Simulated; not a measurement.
The numbers below are computed, except where a source is named.
Species: Fm3+. Configuration: [Rn] 5f10.5 6f0.5 (fractional occupations, a model configuration). Code: a radial shooting solver on a logarithmic mesh with Libxc functionals. Model: scalar-relativistic Kohn-Sham, exchange-only r2SCAN, spin-polarised, spherical densities, finite nucleus; open shells are filled with parallel spins first (spin-orbit coupling, left out, can overturn this in heavy ions); meta-GGA in the generalised Kohn-Sham scheme; Fermi nuclear charge, rms radius 5.89 fm (estimated from 0.836 A^(1/3) + 0.57 fm).

X-ray form factor f0, the Fourier transform of the density (f0(0) = 97):

sin(theta)/lambda (1/angstrom),f0 (electrons)
0.05,95.957
0.1,93.296
0.15,89.619
0.2,85.260
0.25,80.574
0.3,75.902
0.4,67.402
0.5,60.387
0.6,54.650
0.8,45.767
1,39.165
1.25,32.901
1.5,27.883
2,20.251

Run time: the calculation behind this took 0.36 s on one thread (processor not recorded).
